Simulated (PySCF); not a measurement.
Species: cyclo-(F2SnNMe)2, C2H6F4N2Sn2.
Z-matrix (Å and degrees, PBE0-D3(BJ)/def2-SVP geometry), rows numbered from 1:
```
Sn
F   1  1.9259
F   1  1.9222  2  100.48
N   1  2.0250  2  119.05  3   129.51
C   4  1.4458  1  132.11  2   -55.62
Sn  4  2.0250  1   94.89  2   112.99
F   6  1.9225  4  119.35  1   124.00
F   6  1.9254  4  117.28  1  -115.03
N   6  2.0247  4   84.84  1     5.59
C   9  1.4458  1  131.89  2    53.88
H   5  1.1019  4  110.73  1   -38.60
H   5  1.1019  4  110.72  1  -156.14
H   5  1.1043  4  113.38  1    82.66
H  10  1.1019  9  110.72  1    40.00
H  10  1.1043  9  113.39  1   -81.23
H  10  1.1018  9  110.69  1   157.55
```

The closed-shell ground state was solved at several levels (PySCF, density fitting, gas phase). Atoms past krypton carry effective core potentials; spin–orbit coupling is left out.

```csv
level,basis functions,HOMO (eV),LUMO (eV),gap (eV),dipole (D)
B3LYP/def2-SVPD,284,-7.31,-3.58,3.73,0.21
B3LYP/pcSseg-1 (def2-TZVP on Sn),266,-7.18,-3.47,3.71,0.19
```

Q: Estimate the row for PBE0/pcSseg-1 (def2-TZVP on Sn), a basis of 266 functions; the other rows only guide the guess.

A: HOMO -7.43 eV, LUMO -3.16 eV, gap 4.27 eV, dipole 0.18 D.

Q: Over all these levels, which gives the widest orbital gap and which the narrowest?

A: PBE0/pcSseg-1 (def2-TZVP on Sn) (global hybrid, 25 % exact exchange) has the widest, 4.27 eV, and B3LYP/pcSseg-1 (def2-TZVP on Sn) (global hybrid, 20 % exact exchange) the narrowest, 3.71 eV. The two share the basis. From the narrowest to the widest the HOMO moves by -0.25 eV and the LUMO by +0.31 eV.

Q: How far do the dipole and the HOMO energy spread over the levels?

A: The dipole runs from 0.18 to 0.21 D (mean 0.19 D) and the HOMO from -7.43 to -7.18 eV.

One conformer stands for the species.

Wall times with 16 atoms in the input: B3LYP/pcSseg-1 Sn:def2-TZVP NMR shielding, 71 s; PBE0/pcSseg-1 Sn:def2-TZVP NMR shielding, 92 s; TDDFT B3LYP/def2-SVPD, 6.6 min. They ran on one thread of Arm Neoverse V1. The times give a sense of scale, and aren't a controlled comparison. The hosts were shared with other jobs, which can slow a run.
